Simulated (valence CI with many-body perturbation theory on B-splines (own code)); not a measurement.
Sg74+ in brief

Method: configuration interaction combined with many-body perturbation theory (CI+MBPT): four valence electrons over a frozen Dirac-Fock core [Ar] 3d10, radial functions for each j: 9 s, 9 p, 8 d, 6 f, 3 g, 1 h, with the one-electron correlation potential Σ1, the two-electron term Σ2, the three-electron term Σ3, Breit, model QED; selected CI, second order for the rest, scaled by the run's own slope (own B-spline code, finite nucleus).

The last digits are not significant, and no measured levels were compared; by estimate large intervals hold to a few tenths of a per cent, small ones and those within an open d or f shell to about a per cent.

Levels are named by their leading jj configuration (3d3/2^4 stands for four electrons in 3d with j = 3/2), which in mixed levels can hold well under half, so a name can repeat and another be missing.

Rates and lifetimes use the calculated energies. Strong lines usually hold to 10 to 20 %, long lifetimes can be off by a factor of two.

(1) What is the ground level?

(2) How well does LS coupling describe the low levels?

(3) What are the static dipole polarisabilities of the lowest levels?

(4) What is the ionisation energy?

(5) Name the longest-lived excited levels whose lifetime is computed, and their main decay.

(6) Where does the other parity begin?

## Answers

(1) (4s^2 4p1/2^2) J=0, composition 67 % 4s2 4p2 3P + 32 % 4s2 4p2 1S.

(2) Among the lowest 20 levels the leading LS term, summed over configurations, holds 53 % on average. For single configurations the figures are 53 % in LS and 98 % in jj coupling. Terms mix most in the J = 2 level at 1304.0 eV, where the leading one holds 26 %.

(3) (4s^2 4p1/2^2) J=0 0.00294 bohr³, of which the core gives 0.000352.

(4) 6464 eV; NIST lists 6460 ± 90 eV (theoretical).

(5) (4s^2 4p1/2 4p3/2) J=2 at 689.4 eV lives 2.81 ns, mostly by E2 to (4s^2 4p1/2^2) J=0; (4s^2 4p1/2 4p3/2) J=1 at 682.7 eV lives 563 ps, mostly by M1 to (4s^2 4p1/2^2) J=0.

(6) At (4s 4p1/2^2 4p3/2) J=2, 875.0 eV.

The calculation behind this took 40 s of wall time on one thread of Arm Neoverse V2. The host was shared with other jobs, which can slow a run.
